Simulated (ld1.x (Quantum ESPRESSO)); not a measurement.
# Pseudopotential generation for Cr: PAW, PBE, scalar-relativistic.

| Quantity | Value |
| --- | --- |
| Element | chromium |
| Generator | ld1.x (Quantum ESPRESSO) 7.5 |
| Type | PAW |
| Functional | PBE |
| Relativity | scalar-relativistic |
| Frozen core | [Ne] 3s2 |
| Valence charge | 12 |
| Reference configuration | 3p6 3d5 4s1 4p0 |
| Partial waves | 4s (bound): rcut 1.85, rcutus 2.20 bohr; 4s channel at 1.9 Ry: rcut 1.85, rcutus 2.20 bohr; 3p (bound): rcut 1.35, rcutus 1.50 bohr; 4p (bound, empty): rcut 1.35, rcutus 1.50 bohr; 3d (bound): rcut 1.00, rcutus 1.20 bohr; 3d channel at 0.1 Ry: rcut 1.00, rcutus 1.20 bohr |
| Local potential | all-electron potential smoothed inside 1.60 bohr (lloc = -1) |
| Core correction | Bessel-smoothed model core, default radius (core density twice the valence density) |
| Augmentation charge | BESSEL, radius 0.80 bohr |

All-electron outer shells of the reference configuration (PBE, scalar-relativistic, ld1.x):

```json
{"shell": "2p", "level (eV)": "-560.70", "outermost node (bohr)": "–", "outermost maximum (bohr)": "0.20"}
{"shell": "3s", "level (eV)": "-73.99", "outermost node (bohr)": "0.36", "outermost maximum (bohr)": "0.78"}
{"shell": "3p", "level (eV)": "-45.44", "outermost node (bohr)": "0.33", "outermost maximum (bohr)": "0.80"}
{"shell": "4s", "level (eV)": "-4.01", "outermost node (bohr)": "1.12", "outermost maximum (bohr)": "2.74"}
{"shell": "3d", "level (eV)": "-2.91", "outermost node (bohr)": "–", "outermost maximum (bohr)": "0.84"}
{"shell": "4p", "level (eV)": "-0.99", "outermost node (bohr)": "1.25", "outermost maximum (bohr)": "3.94"}
```

(1) Is a potential produced?

## Answers

(1) No. ld1.x (Quantum ESPRESSO) 7.5 stopped with "run_pseudo: Errors in PS-KS equation": the pseudo-atom solver did not find the valence states with the expected number of nodes, which is the usual sign of a ghost state. Before that it printed "Warning: n=1, l=0 expected 0 nodes, found 1".

Timing: the calculation behind this lasted 1.5 s of wall time on one thread (processor not recorded).
